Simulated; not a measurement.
Problem. Coherent X-ray form factor from a spherical all-electron density. Calculated with a radial shooting solver on a logarithmic mesh with Libxc functionals: Dirac Kohn-Sham, LB94 model potential, spin-unpolarised, spherical densities, finite nucleus; Fermi nuclear charge, rms radius of each element as measured or else 0.836 A^(1/3) + 0.57 fm.

| sin(theta)/lambda (1/angstrom) | f0 (electrons) |
|---|---|
| 0.05 | 68.806 |
| 0.1 | 68.232 |
| 0.15 | 67.297 |
| 0.2 | 66.031 |
| 0.25 | 64.475 |
| 0.3 | 62.675 |
| 0.4 | 58.548 |
| 0.5 | 54.050 |
| 0.6 | 49.527 |
| 0.8 | 41.272 |
| 1 | 34.568 |
| 1.25 | 28.126 |
| 1.5 | 23.292 |
| 2 | 17.186 |

The species is in the configuration that NIST lists as its ground one. Which atom or ion scatters so?

Solution. The thorium ion Th21+, [Xe] 4f14 5d1. Extrapolating in s^2 from the first two rows gives f0(0) = 69.0, near the electron count 69; among species with that count, the fall with angle is slower the higher Z, and the table is that of Z = 90; from so few rows the species is fixed only to a neighbour or two.

The run behind this took 0.16 s of wall time on one thread (processor not recorded).
